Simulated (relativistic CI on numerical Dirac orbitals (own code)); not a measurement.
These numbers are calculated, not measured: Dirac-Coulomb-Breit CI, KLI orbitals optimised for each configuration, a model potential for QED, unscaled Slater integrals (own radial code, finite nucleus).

The strongest absorption lines from the ground level of an ion, among the configurations computed and to levels below about 424 eV (vacuum wavelength in Å, gf): 51.924 (3.1), 52.307 (4.4), 52.861 (2.9), 55.839 (3.2), 69.607 (6.5), 71.602 (2.3), 81.543 (3.4), 83.585 (2).

(1) Which ion is it?
A. Cf³¹⁺
B. Rf³⁵⁺
C. Cf²⁷⁺
D. Cf²⁹⁺

Answers

(1) D. Cf²⁹⁺ has 69 electrons and the ground level 5s2 5p6 5d 2D_3/2; the strongest line goes to 5s2 5p6 5f 2F°_5/2. The pattern of lines fixes the number of electrons, and along that sequence the line energies rise steadily with the charge (about as its square where n changes within one kind of shell, about linearly where n is kept but much faster in heavy ions where fine structure, which grows about as Z⁴, sets the gap, and irregularly where shells cross), which fixes Z. Configurations outside the model, such as inner-shell arrays, can give stronger lines. At this charge energies of transitions that change n are usually good to better than 1 %, and those within a shell (Δn = 0) to a few per cent.

LS names give the leading component of a level, which can be under half, so a name can repeat, a term be missing and a line seem to break the LS rules.

Time and hardware: the calculation behind this needed 2.1 s (wall time) on one thread of Arm Neoverse V2. The host was shared with other jobs.
